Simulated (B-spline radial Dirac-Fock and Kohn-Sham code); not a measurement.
# Ionisation of each subshell: Ac

System: the Ac atom in the configuration [Rn] 6d3 (not the ground configuration); nuclear rms radius 5.6697 fm (A = 227).

The run's input, task.json:

```json
{"items": [{
  "Z": 89,
  "q": 0,
  "cfg": [[1, 0, 2], [2, 0, 2], [2, 1, 6], [3, 0, 2], [3, 1, 6], [3, 2, 10], [4, 0, 2], [4, 1, 6], [4, 2, 10], [4, 3, 14], [5, 0, 2], [5, 1, 6], [5, 2, 10], [6, 0, 2], [6, 1, 6], [6, 2, 3]],
  "A": 227,
  "rrms": 5.6697,
  "do": ["binding"]
}]}
```

Launch: `python xray_run.py task.json out`

The computed values come from a radial atomic solver: relaxed Dirac-Fock hole states (ΔSCF) with Breit and QED corrections and a finite nucleus. Correlation and solid-state effects are left out. Energies are counted from the vacuum level.

All terms are in eV, carry their sign (relaxation lowers the binding energy) and add up to the binding energy; ⟨r⟩ is the mean radius of the orbital in the initial state.

| subshell | −ε (Koopmans) | relaxation | Breit | QED | binding energy | ⟨r⟩ (bohr) |
| --- | --- | --- | --- | --- | --- | --- |
| K | 107515.0 | -103.28 | -427.58 | -227.58 | 106756.5 | 0.014 |
| L1 | 20008.3 | -62.47 | -52.02 | -36.83 | 19856.9 | 0.059 |
| L2 | 19243.2 | -68.07 | -86.10 | -2.29 | 19086.7 | 0.048 |
| L3 | 15989.3 | -62.59 | -47.15 | -4.61 | 15874.9 | 0.058 |
| M1 | 5068.5 | -35.77 | -10.04 | -8.66 | 5014.0 | 0.154 |
| M2 | 4722.5 | -37.28 | -17.08 | -0.78 | 4667.4 | 0.146 |
| M3 | 3971.4 | -34.26 | -8.65 | -1.21 | 3927.3 | 0.163 |
| M4 | 3421.0 | -37.86 | -7.43 | 0.63 | 3376.3 | 0.141 |
| M5 | 3267.3 | -36.85 | -4.83 | 0.24 | 3225.8 | 0.146 |
| N1 | 1302.2 | -17.02 | -2.17 | -2.25 | 1280.8 | 0.337 |
| N2 | 1147.0 | -17.12 | -3.84 | -0.14 | 1125.9 | 0.337 |
| N3 | 952.1 | -15.53 | -1.62 | -0.26 | 934.7 | 0.371 |
| N4 | 702.2 | -15.71 | -1.11 | 0.19 | 685.6 | 0.370 |
| N5 | 665.8 | -15.23 | -0.50 | 0.10 | 650.1 | 0.381 |
| N6 | 336.9 | -15.84 | 0.14 | 0.17 | 321.4 | 0.375 |
| N7 | 327.8 | -15.59 | 0.40 | 0.13 | 312.8 | 0.381 |
| O1 | 291.8 | -7.46 | -0.39 | -0.52 | 283.4 | 0.719 |
| O2 | 231.0 | -7.20 | -0.71 | -0.01 | 223.0 | 0.753 |
| O3 | 187.3 | -6.54 | -0.22 | -0.04 | 180.5 | 0.828 |
| O4 | 95.09 | -5.90 | -0.06 | 0.05 | 89.18 | 0.944 |
| O5 | 88.60 | -5.71 | 0.04 | 0.03 | 82.97 | 0.973 |
| P1 | 48.60 | -2.93 | -0.06 | -0.10 | 45.51 | 1.639 |
| P2 | 29.89 | -2.55 | -0.10 | 0.00 | 27.24 | 1.832 |
| P3 | 22.54 | -2.12 | -0.02 | 0.00 | 20.40 | 2.062 |
| P4,5 | 3.43 | -0.58 | 0.00 | 0.00 | 2.86 | 4.035 |

For the deepest level, K (1s), the Breit terms make up -0.401 % of the binding energy, QED -0.213 % and orbital relaxation -0.097 %.

Spin-orbit splittings: 2p 3211.8 eV, 3p 740.1 eV, 3d 150.5 eV, 4p 191.2 eV, 4d 35.43 eV, 4f 8.58 eV, 5p 42.49 eV, 5d 6.21 eV.
